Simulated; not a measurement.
Species: Np XLIV. Configuration: [Kr] 4d10 4f4 (the NIST ground configuration).

Method: non-relativistic Kohn-Sham, TPSS, spin-polarised, spherical densities, point nucleus; open shells are filled with parallel spins first (spin-orbit coupling, left out, can overturn this in heavy ions); meta-GGA in the generalised Kohn-Sham scheme; relativity is left out, which matters for an element this heavy; computed with a radial shooting solver on a logarithmic mesh with Libxc functionals.

Energy parts (hartree):
total: -25213.4674
kinetic: 25210.4165
electron-nucleus: -56301.1347
Hartree: 6245.6882
exchange-correlation: -368.4373

Orbitals (lengths in bohr, moments of r in powers of bohr; <r^-3> diverges for s and p1/2; r(max) is where P^2 peaks; r(90%) holds 90 % of the orbital's charge):
orbital  occ.  eigenvalue (hartree)  r(90%)  <r^-3>   r(max)      <r^2>
1s up       1             -3843.761  0.0289       -  0.01080  0.0003529
1s down     1             -3843.762  0.0289       -  0.01080  0.0003529
2s up       1             -722.6546   0.104       -  0.05838   0.005415
2s down     1             -722.6442   0.104       -  0.05837   0.005415
2p up       3             -701.3699  0.0924   29090  0.04519   0.003977
2p down     3             -701.3634  0.0924   29090  0.04519   0.003976
3s up       1             -231.0107   0.244       -   0.1572    0.03211
3s down     1             -230.7011   0.244       -   0.1571    0.03206
3p up       3             -220.7828   0.236    6696   0.1473    0.02926
3p down     3             -220.5020   0.236    6713   0.1471    0.02921
3d up       5             -201.8312   0.212    1216   0.1148    0.02210
3d down     5             -201.6267   0.212    1218   0.1147    0.02205
4s up       1             -100.3606   0.479       -   0.3315     0.1291
4s down     1             -100.0732   0.479       -   0.3316     0.1295
4p up       3             -95.60614   0.479    2022   0.3268     0.1274
4p down     3             -95.30737   0.479    2010   0.3269     0.1278
4d up       5             -86.95175   0.474   350.2   0.3110     0.1207
4d down     5             -86.61990   0.474   347.8   0.3113     0.1212
4f up       4             -75.69415   0.445   96.72   0.2549     0.1008
4f down     0             -75.27580   0.446   96.36   0.2554     0.1013
5s up       0             -55.63266   0.819       -   0.6050     0.3917
5s down     0             -55.51128   0.821       -   0.6061     0.3930
5p up       0             -53.36967   0.829   799.1   0.6091     0.3985
5p down     0             -53.24708   0.831   793.5   0.6102     0.3999

The highest occupied level is 4f up at -2059.7 eV. Virial ratio -V/T = 2.00012. The spin density at the nucleus is -7.78 e/bohr^3 (1s 0.01, 2s -1.94, 3s -16.87, 4s 11.02). For comparison, the ionisation energy in NIST's Atomic Spectra Database is 2070 eV (theoretical). In exact Kohn-Sham theory the highest level is minus the ionisation energy; the functional's error, spin-orbit coupling or QED terms that a run lacks, the filling of open shells and the uncertainty of a tabulated value can all part the two. The density falls to 0.001 e/bohr^3 at r = 0.95 bohr. Summed over all electrons, <r^2> = 3.133 bohr^2, which gives a Langevin (diamagnetic) susceptibility term of -2.48 x 10^-6 cm^3/mol. The electron density at the nucleus is 5.806e+05 e/bohr^3.

Timing: the calculation behind this took 0.16 s on one thread (processor not recorded).
